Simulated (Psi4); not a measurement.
C$_{2}$H$_{6}$AlCl (SMILES [CH3][Al]([CH3])[Cl]), singlet, geometry from GFN2-xTB (such geometries of metal compounds can be far from the true shape).

Input for Psi4:
```
memory 2 GB

molecule {
0 1
Al    0.19336810   -0.22362314    0.20469739
C     2.04881583   -0.63261564   -0.39867224
H     2.55571720   -1.37044326    0.22610362
H     2.67493413    0.26590339   -0.40733043
H     2.05971573   -1.01409035   -1.42528396
C    -0.68671713   -0.95115699    1.83877495
H    -1.53792036   -1.59181966    1.58505454
H    -1.09258753   -0.14857686    2.46389001
H    -0.01687042   -1.54313835    2.46532995
Cl   -0.90172744    1.04775891   -0.95349682
}

set {
  basis def2-svp
}

energy('svwn')
print_variables()
```

**Question.** Predict the nuclear repulsion energy from SVWN/def2-SVP in Psi4.

**Answer.** 190.2672 Eh

**Question.** Give the number of basis functions at the level SVWN/def2-SVP.

**Answer.** 94

**Question.** Give the dipole moment at the level SVWN/def2-SVP.

**Answer.** 1.43 D

**Question.** What total energy does SVWN/def2-SVP give?

**Answer.** -779.8950 Eh
